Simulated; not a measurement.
Results of a calculation; reference values are marked as such.
Hg+, 79 electrons, occupied as [Xe] 4f14 5d10 6s0.5 6d0.5 (fractional occupations, a model configuration). Level of theory: Dirac Kohn-Sham, PBEsol, spin-unpolarised, spherical densities, point nucleus; open shells fill j = l - 1/2 first (a radial shooting solver on a logarithmic mesh with Libxc functionals).

Radial electron density D(r) = 4 pi r^2 rho(r):

```
   r/bohr * D(r) (the largest magnitude, 147, reaches the edge; | marks zero)
 0.001216 |     *
 0.001688 |        *
 0.002362 |             *
 0.003279 |                   *
 0.004552 |                           *
 0.006369 |                                   *
 0.008842 |                                         *
  0.01237 |                                          *
  0.01718 |                                       *
  0.02384 |                                      *
  0.03336 |                                             *
  0.04632 |                                                      *
  0.06481 |                                                   *
  0.08997 |                                           *
   0.1249 |                                                 *
   0.1748 |                                             *
   0.2426 |                             *
   0.3395 |                                 *
   0.4713 |                          *
   0.6542 |            *
   0.9155 |       *
    1.271 |    *
    1.778 | *
    2.469 |*
    3.427 *
    4.796 *
    6.657 *
    9.316 *
    12.93 *
    17.95 *
```

D(r) has 4 maxima, at r = 0.0112, 0.0510, 0.142, 0.368 bohr, and minima at 0.0220, 0.0914, 0.261 bohr, inside which lie 2.03, 11.08, 30.06 electrons.

Timing: the run behind this took 0.22 s (wall time) on one thread (processor not recorded).
